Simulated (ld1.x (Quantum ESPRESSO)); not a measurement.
# Tm (Z = 69): ultrasoft pseudisation with LDA (PZ), scalar-relativistic reference atom.

Input for ld1.x (Quantum ESPRESSO) 7.5:

```
&input
   title='Tm', zed=69., rel=1, dft='PZ', iswitch=3,
   config='[Xe] 4f12 5d1 6s2 6p0',
   nld=3, rlderiv=3.55, eminld=-6.0, emaxld=5.0, deld=0.02
 /
 &inputp
   pseudotype=3, tm=.true., lloc=-1, rcloc=1.40,
   nlcc=.false.,
   which_augfun='PSQ', rmatch_augfun_nc=.true.,
   file_pseudopw='Tm.UPF', file_wfcaegen='ae.wfc', file_wfcncgen='nc.wfc', file_beta='beta', file_chi='chi', file_wfcusgen='us.wfc'
 /
6
5S  1  0   2.00   0.00  1.60  1.75  0.0
6S  2  0   2.00   0.00  1.60  1.75  0.0
5P  2  1   6.00   0.00  2.30  3.10  0.0
6P  3  1   0.00   0.00  2.30  3.10  0.0
5D  3  2   1.00   0.00  2.90  3.25  0.0
5D  3  2   0.00   4.00  2.90  3.25  0.0
 &test
   configts(1)='5s2 5p6 5d1 6s2 6p0'
 /
```

Command:

```bash
ld1.x < Tm.in > Tm.out
```

The program printed (shortened: banner, matrices, multipoles, cross overlaps and the repeated all-electron block are left out):

```
Program LD1 v.7.5
     --------------------------- All-electron run ----------------------------

     Tm
     scalar relativistic calculation

     atomic number is 69.00
     dft =PZ   lsd =0 sic =0 latt =0  beta=0.20 tr2=1.0E-14
     Exchange-correlation= PZ
                           (   1   1   0   0   0   0   0)
     mesh =1269 r(mesh) = 101.07810 a.u. xmin = -7.00 dx = 0.01250
     1 Ry =  13.60569312 eV, c = 137.03599908

     n l     nl                  e(Ry)          e(Ha)          e(eV)
     1 0     1S 1( 2.00)     -4354.4912     -2177.2456    -59245.8707
     2 0     2S 1( 2.00)      -735.1996      -367.5998    -10002.8999
     2 1     2P 1( 6.00)      -649.4339      -324.7170     -8835.9989
     3 0     3S 1( 2.00)      -165.6570       -82.8285     -2253.8785
     3 1     3P 1( 6.00)      -139.6907       -69.8453     -1900.5884
     4 0     4S 1( 2.00)       -33.0371       -16.5185      -449.4925
     4 1     4P 1( 6.00)       -24.4911       -12.2456      -333.2185
     3 2     3D 1(10.00)      -107.5737       -53.7869     -1463.6154
     5 0     5S 1( 2.00)        -4.2475        -2.1237       -57.7897
     5 1     5P 1( 6.00)        -2.2418        -1.1209       -30.5007
     4 2     4D 1(10.00)       -13.1413        -6.5706      -178.7962
     4 3     4F 1(12.00)        -0.7170        -0.3585        -9.7549
     5 2     5D 1( 1.00)        -0.1575        -0.0788        -2.1432
     6 0     6S 1( 2.00)        -0.3411        -0.1706        -4.6414
     6 1     6P 1( 0.00)        -0.1024        -0.0512        -1.3934

     final scf error:  1.5E-15 reached in  27 iterations

     Etot =  -27117.694119 Ry,  -13558.847059 Ha, -368955.024380 eV

     Ekin =   29472.269089 Ry,   14736.134545 Ha,  400990.648870 eV
     Encl =  -66638.845708 Ry,  -33319.422854 Ha, -906667.684776 eV
     Eh   =   10601.486318 Ry,    5300.743159 Ha,  144240.569494 eV
     Exc  =    -552.603818 Ry,    -276.301909 Ha,   -7518.557967 eV

     normalization and overlap integrals

     s(1S/1S) =  1.000000  <r> =   0.0200  <r2> =    0.0005  r(max) =   0.0126
     s(2S/2S) =  1.000000  <r> =   0.0849  <r2> =    0.0085  r(max) =   0.0718
     s(2P/2P) =  1.000000  <r> =   0.0754  <r2> =    0.0069  r(max) =   0.0588
     s(3S/3S) =  1.000000  <r> =   0.2212  <r2> =    0.0559  r(max) =   0.2026
     s(3P/3P) =  1.000000  <r> =   0.2205  <r2> =    0.0563  r(max) =   0.2001
     s(4S/4S) =  1.000000  <r> =   0.4977  <r2> =    0.2797  r(max) =   0.4623
     s(4P/4P) =  1.000000  <r> =   0.5281  <r2> =    0.3174  r(max) =   0.4860
     s(3D/3D) =  1.000000  <r> =   0.2000  <r2> =    0.0469  r(max) =   0.1638
     s(5S/5S) =  1.000000  <r> =   1.2128  <r2> =    1.6574  r(max) =   1.0815
     s(5P/5P) =  1.000000  <r> =   1.4391  <r2> =    2.3612  r(max) =   1.2410
     s(4D/4D) =  1.000000  <r> =   0.5702  <r2> =    0.3775  r(max) =   0.4983
     s(4F/4F) =  1.000000  <r> =   0.7579  <r2> =    0.7640  r(max) =   0.4921
     s(5D/5D) =  1.000000  <r> =   2.8463  <r2> =   10.2480  r(max) =   1.8746
     s(6S/6S) =  1.000000  <r> =   3.7016  <r2> =   15.6258  r(max) =   3.0907
     s(6P/6P) =  1.000000  <r> =   5.3582  <r2> =   33.2458  r(max) =   4.3859

     ------------------------ End of All-electron run ------------------------

     --------------------- Generating US pseudopotential ---------------------

      Generating local potential from pseudized AE potential:
      Matching radius rcloc =   1.4000

      Local pseudo, rcloc= 1.406 Estimated cut-off energy=    12.61 Ry
      Wfc-us  5S rcutus= 1.761  Estimated cut-off energy=    17.27 Ry
      Wfc-us  6S rcutus= 1.761  Estimated cut-off energy=    33.55 Ry
      Wfc-us  5P rcutus= 3.130  Estimated cut-off energy=     9.17 Ry
      Wfc-us  6P rcutus= 3.130  Estimated cut-off energy=     7.08 Ry
      Wfc-us  5D rcutus= 3.290  Estimated cut-off energy=    10.64 Ry
      Wfc-us  5D rcutus= 3.290  Estimated cut-off energy=    14.94 Ry

     Q pseudized with Bessel functions
     Expected ecutrho=     138.1013 due to l1=  0   l2=  2

     ------------------- End of pseudopotential generation -------------------

     Computing logarithmic derivative in   3.56856

       Warning: n=3, l=1 expected 1 nodes, found 0
       Setting wfc to zero for this iteration
       (This warning will only be printed once per wavefunction)

     Computing logarithmic derivative in   3.56856
     Computing the partial wave expansion
     R is outside the sphere for l=    0 j= 0.00
     R is outside the sphere for l=    0 j= 0.00
     R is outside the sphere for l=    1 j= 0.00
     R is outside the sphere for l=    1 j= 0.00
     R is outside the sphere for l=    2 j= 0.00
     R is outside the sphere for l=    2 j= 0.00

     ---------------------- Testing the pseudopotential ----------------------

     Tm
     scalar relativistic calculation

     atomic number is 69.00   valence charge is 11.00
     dft =PZ   lsd =0 sic =0 latt =0  beta=0.20 tr2=1.0E-14
     mesh =1269 r(mesh) = 101.07810 xmin = -7.00 dx = 0.01250

     n l     nl             e AE (Ry)        e PS (Ry)    De AE-PS (Ry)
     1 0     5S   1( 2.00)       -4.24747       -4.24739       -0.00008
     2 1     5P   1( 6.00)       -2.24176       -2.24169       -0.00007
     3 2     5D   1( 1.00)       -0.15752       -0.15754        0.00001
     2 0     6S   1( 2.00)       -0.34114       -0.34112       -0.00002
     3 1     6P   1( 0.00)       -0.10241       -0.07372       -0.02869  !

     eps = 4.2E-16  iter =  6

     Etot =  -27117.694119 Ry,  -13558.847059 Ha, -368955.024380 eV
     Etotps =   -80.020397 Ry,     -40.010199 Ha,   -1088.732971 eV

     Ekin =      13.134708 Ry,       6.567354 Ha,     178.706804 eV
     Encl =    -173.141556 Ry,     -86.570778 Ha,   -2355.710877 eV
     Ehrt =      60.175725 Ry,      30.087862 Ha,     818.732442 eV
     Ecxc =      -9.524439 Ry,      -4.762219 Ha,    -129.586592 eV
     Epseu=      29.335165 Ry,      14.667582 Ha,     399.125252 eV

     ---------------------- End of pseudopotential test ----------------------
```

Generation and configuration tests took about 2.5 s on one core of a shared server CPU.
